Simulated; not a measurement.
Species: AlNH$_{5}$F, charge 0, singlet. AlNH5F (SMILES N.[F][AlH2]).
B3LYP-D3(BJ)/def2-TZVP minimum from the program:
```
N
H 1 1.0161
H 1 1.0166 2 108.07
H 1 1.0167 2 108.07 3 -116.15
Al 1 2.0566 2 113.41 3 121.98
F 5 1.6845 1 95.56 2 179.43
H 5 1.5879 6 115.48 1 -105.57
H 5 1.5879 7 120.85 6 147.10
```

Total energies in hartree. Open shells are spin-unrestricted; no spin-orbit coupling. Correlated methods leave the cores frozen. No relativity. For partners of very few electrons the exact lower level stands in for a higher one.

| species | HF/cc-pV(T+d)Z | CCSD(T)/cc-pV(T+d)Z | HF/cc-pV(Q+d)Z | CCSD(T)/cc-pV(Q+d)Z | CCSD(T)/cc-pV(D+d)Z | CCSDT(Q)/cc-pV(D+d)Z |
|---|---|---|---|---|---|---|
| 1: AlNH5F (SMILES N.[F][AlH2]) | -398.89923 | -399.52143 | -398.91682 | -399.58295 | -399.32207 | -399.32355 |
| 2: Al (doublet) | -241.87908 | -241.93131 | -241.88044 | -241.93374 | -241.92191 | -241.92229 |
| 3: H (doublet) | -0.49981 | -0.49981 | -0.49995 | -0.49995 | -0.49928 | -0.49928 |
| 4: F (doublet) | -99.40552 | -99.62036 | -99.41377 | -99.65026 | -99.52757 | -99.52776 |
| 5: N (quartet) | -54.40069 | -54.51471 | -54.40372 | -54.52482 | -54.47850 | -54.47866 |

Task: Work out the atomisation energy (electronic, to ground-state atoms) in kcal/mol: take Hartree-Fock from cc-pV(Q+d)Z, extrapolate the CCSD(T) correlation energy as X^-3 (X = 3, 4), and add CCSDT(Q) - CCSD(T) in cc-pV(D+d)Z. 1 hartree = 627.51 kcal/mol.

Result: 
Species 1: correlation (64·(-0.66613) - 27·(-0.62220))/37 = -0.69819; step -0.00148; E1 = -398.91682 + (-0.69819) + (-0.00148) = -399.61649
Species 2: correlation (64·(-0.05330) - 27·(-0.05223))/37 = -0.05408; step -0.00038; E2 = -241.88044 + (-0.05408) + (-0.00038) = -241.93490
Species 3: correlation (64·(0.00000) - 27·(0.00000))/37 = 0.00000; step +0.00000; E3 = -0.49995 + (0.00000) + (+0.00000) = -0.49995
Species 4: correlation (64·(-0.23649) - 27·(-0.21484))/37 = -0.25229; step -0.00019; E4 = -99.41377 + (-0.25229) + (-0.00019) = -99.66625
Species 5: correlation (64·(-0.12110) - 27·(-0.11402))/37 = -0.12627; step -0.00016; E5 = -54.40372 + (-0.12627) + (-0.00016) = -54.53015
-1·E1 +1·E2 +5·E3 +1·E4 +1·E5 = 0.98544 hartree = 618.4 kcal/mol.
